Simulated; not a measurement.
A nudged elastic band was laid between two geometries of CHBFNS (6 atoms, charge 0, multiplicity 1).

Theory: RKS B3LYP/def2-SVP.

* movable images: 5
* climbing image: yes
* spring: 5.0 eV/Å²
* optimiser: quadratic models (default)
* start path: through a guess of the saddle point
* force threshold: 0.05 eV/Å
* iteration limit: 45
* end points: relaxed

Image 0:

```xyz
6
Properties=species:S:1:pos:R:3
F 0.993 -1.965 -0.333
C 0.407 -0.814 -0.138
N -0.634 -0.596 0.563
B -0.531 0.821 0.216
S 1.014 0.729 -0.869
H -1.207 1.762 0.515
```

Image 6:

```xyz
6
Properties=species:S:1:pos:R:3
F 0.169 -2.722 0.388
C 0.920 -1.856 -0.295
N 0.417 -0.649 -0.169
B 0.100 0.585 -0.182
S -0.227 2.303 -0.284
H -1.337 2.275 0.496
```

(1) What changes between the two ends?

(2) What energy profile does the band end with?

(3) What is the geometry of the highest image?

Answers

(1) Bonds broken: C2–S5, B4–H6. Bonds formed: S5–H6.

(2) The run converged. The highest image is number 4 of 0 to 6, 53.4 kcal/mol above the first end and 33.8 kcal/mol above the last; the last end lies 19.5 kcal/mol above the first. The profile has 2 maxima (images 1, 4) with wells between them (image 2): this band takes more than one step, which may be the mechanism or a detour left from its start path. Neighbouring images differ by up to 1.8 eV, so the band resolves the path poorly. The order of the stationary point at the top wasn't checked. The orbitals stay closed-shell, which can raise the energy where a bond breaks towards radicals; this wasn't checked here.

```json
{"image": "0", "path coordinate (Å)": "0.00", "energy (kcal/mol)": "0.0", "C2–S5 (Å)": "1.81", "B4–H6 (Å)": "1.20", "S5–H6 (Å)": "2.81"}
{"image": "1", "path coordinate (Å)": "0.98", "energy (kcal/mol)": "40.4", "C2–S5 (Å)": "2.77", "B4–H6 (Å)": "1.20", "S5–H6 (Å)": "2.68"}
{"image": "2", "path coordinate (Å)": "1.96", "energy (kcal/mol)": "26.9", "C2–S5 (Å)": "3.67", "B4–H6 (Å)": "1.20", "S5–H6 (Å)": "2.70"}
{"image": "3", "path coordinate (Å)": "2.94", "energy (kcal/mol)": "31.2", "C2–S5 (Å)": "4.05", "B4–H6 (Å)": "1.21", "S5–H6 (Å)": "2.63"}
{"image": "4", "path coordinate (Å)": "3.92", "energy (kcal/mol)": "53.4", "C2–S5 (Å)": "4.25", "B4–H6 (Å)": "1.28", "S5–H6 (Å)": "1.86"}
{"image": "5", "path coordinate (Å)": "4.60", "energy (kcal/mol)": "27.0", "C2–S5 (Å)": "4.30", "B4–H6 (Å)": "1.90", "S5–H6 (Å)": "1.38"}
{"image": "6", "path coordinate (Å)": "5.29", "energy (kcal/mol)": "19.5", "C2–S5 (Å)": "4.31", "B4–H6 (Å)": "2.32", "S5–H6 (Å)": "1.36"}
```

(3) 
```xyz
6
Properties=species:S:1:pos:R:3
F 0.143 -2.597 0.419
C 0.747 -1.625 -0.235
N 0.337 -0.449 -0.167
B -0.028 0.843 -0.156
S -0.120 2.534 -0.435
H -1.037 1.229 0.528
```

Run time: 13 min on 1 CPU thread of a shared host.
